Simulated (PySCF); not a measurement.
[AtF2]- at several levels of theory

All levels use the PBE0 minimum (singlet; At–F 2.170 Å (×2); F–At–F 180.0°), basis [At def2-TZVPD with ECP60, F def2-TZVPD], scalar-relativistic core potentials, density fitting, no spin–orbit coupling, PySCF. For vertical energies the ionised species is a doublet (spins chosen at PBE0 and kept). Open shells are unrestricted, also as the reference of the correlated levels. A dash marks a value that was not computed or is not defined at that level.

```tsv
level	vertical detachment energy (eV)	−ε(HOMO) (eV)	gap (eV)
PBE0	4.19	1.95	5.20
HF	3.82	4.74	9.24
MP2	?	–	–
PBE	?	?	?
r2SCAN	4.01	0.99	3.78
B3LYP	4.22	1.74	4.77
TPSSh	4.03	1.27	4.21
LDA	4.13	0.89	3.19
LC-wPBE	4.35	4.52	9.02
```

Question: Fill in the row of PBE.

Answer: vertical detachment energy (eV) 3.86, −ε(HOMO) (eV) 0.71, gap (eV) 3.23.

Question: Fill in the row of MP2.

Answer: vertical detachment energy (eV) 4.30.

The lowest empty level of this anion is unbound, so it and the gap depend on the basis. Spin–orbit coupling, left out here, can matter for elements this heavy.

Timing: 9 timed runs behind this (inputs of 3 atoms) took 1.8 to 42 s of wall time each (median 9.5 s), on 4 threads (processor not recorded).
